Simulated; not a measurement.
**Reading a saddle point**

A first-order saddle point of C2H10OSi, singlet, PBE0-D4/def2-TZVP, with one imaginary mode of 1067i cm⁻¹:

Si1  (-0.895, 0.549, 0.625)
C2  (-0.248, -1.554, 0.875)
H3  (-1.049, 1.939, 0.042)
H4  (-2.170, -0.057, 0.136)
H5  (-0.864, 0.813, 2.084)
H6  (0.623, -0.552, 0.134)
O7  (0.789, 0.502, -0.140)
C8  (1.105, 0.952, -1.452)
H9  (-0.673, -2.194, 0.097)
H10  (-0.889, -1.635, 1.755)
H11  (0.715, -1.986, 1.186)
H12  (0.702, 0.269, -2.204)
H13  (0.666, 1.941, -1.588)
H14  (2.188, 1.014, -1.550)
(Å)

Basis: def2-TZVPP and def2-QZVPP; cores frozen in the correlated methods. Extrapolation: Hartree–Fock as exp(−7.88 √X), correlation as X^−2.97.

Problem. Which contacts change along the imaginary mode, and what lies on either side? (Judge from chemistry; the calculation decides.)

Solution. By the calculation: The step is CH₆Si ([CH3][SiH3]) + CH₄O ([CH3][OH]) → CH₆OSi ([CH3][O][SiH3]) + CH₄, with the molecules in contact on both sides. Shortening one way: Si1–O7, C2–H6; lengthening the same way: Si1–C2, H6–O7.
```
  pair  one side (Å)  saddle (Å)  other side (Å)
Si1–O7          3.31        1.85            1.64
 C2–H6          3.55        1.52            1.09
Si1–C2          1.87        2.21            3.99
 H6–O7          0.96        1.10            2.72
```

Problem. Which side is lower, and how far does the saddle lie above each? (An estimate is asked for; the value comes from the calculation.)

Solution. The calculation gives: The side with Si1–O7, C2–H6 short is lower by 0.907 eV; the saddle lies 2.928 eV above it and 2.021 eV above the other (CCSD(T) at an estimated basis limit (MP2 extrapolated from triple and quadruple zeta, plus CCSD(T) − MP2 in triple zeta); electronic energies).

No T1 diagnostic of these runs exceeds 0.012.

Labels in which every atom is bracketed show which atoms are joined, not bond orders.

For scale, one of the runs: CCSD(T)/def2-TZVPP, 275 basis functions, launched by `dft run in.yaml --threads 8 --pin off --events-out ev --progress --plain --max-ram 19148MiB`. Hardware: 8 CPU threads of an Arm Neoverse V2, shared host. Wall time 100 s; peak host memory 7.6 GiB.
